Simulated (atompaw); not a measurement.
## Cutoff test, Pu, PAW (atompaw)

- Element: Pu (Z = 94)
- Generator: atompaw 4.2.0.5
- Type: PAW
- Functional: PBE
- Relativity: scalar-relativistic
- Frozen core: [Xe] 4f14 5d10
- Valence charge: 16
- Reference configuration: 5f6 6s2 6p6 6d0 7s2 7p0
- Partial waves: 6s (bound): rc 2.45 bohr; 7s (bound): rc 2.35 bohr; 6p (bound): rc 2.95 bohr; 7p (bound, empty): rc 3.00 bohr; 6d (bound, empty): rc 3.00 bohr; 6d channel at 0.55 Ry: rc 3.00 bohr; 5f (bound): rc 3.00 bohr; 5f channel at 3.7 Ry: rc 3.00 bohr
- Local potential: troulliermartins scheme with l = 4 at 0 Ry, radius 2.55 bohr
- Core correction: smooth core density matched at 2.45 bohr
- Augmentation charge: besselshape compensation charge, radius 2.45 bohr; PAW radius 3.00 bohr; waves and projectors: custom polynom vanderbiltortho

The pseudo-atom Hamiltonian at the reference potential is diagonalised in spherical Bessel functions j_l(qr) that vanish at 20 bohr, with q² up to the cutoff. All-electron valence levels (Ry): 6s -3.6025, 7s -0.2831, 6p -1.6450, 7p -0.0707, 6d -0.0967, 5f -0.1450.

Problem. How do the lowest levels (Ry) of each channel move with the cutoff, and are there ghosts?

Solution.

```
cutoff (Ry)     s #1     s #2    s #3     p #1     p #2     d #1    d #2     f #1  Σ f·Δε (mRy)
          8  -3.6000  -0.2823  0.0016  -1.6430  -0.0705  -0.0957  0.0541   0.0112         956.2
         12  -3.6019  -0.2830  0.0015  -1.6443  -0.0706  -0.0966  0.0540  -0.1428          18.7
         15  -3.6021  -0.2830  0.0015  -1.6449  -0.0706  -0.0966  0.0540  -0.1438           8.8
         21  -3.6025  -0.2831  0.0015  -1.6449  -0.0706  -0.0967  0.0539  -0.1447           1.9
         25  -3.6025  -0.2831  0.0015  -1.6450  -0.0706  -0.0967  0.0539  -0.1449           0.5
         35  -3.6025  -0.2831  0.0015  -1.6450  -0.0706  -0.0967  0.0539  -0.1449           0.1
        400  -3.6025  -0.2831  0.0015  -1.6450  -0.0706  -0.0967  0.0539  -0.1450           0.0
```

Result: no extra level below or beside the all-electron valence levels (s, p, d, f tested); 10 mRy is reached at 15 Ry and 1 mRy at 25 Ry.

The atompaw run behind this needed 22 s of wall time on one thread (processor not recorded).
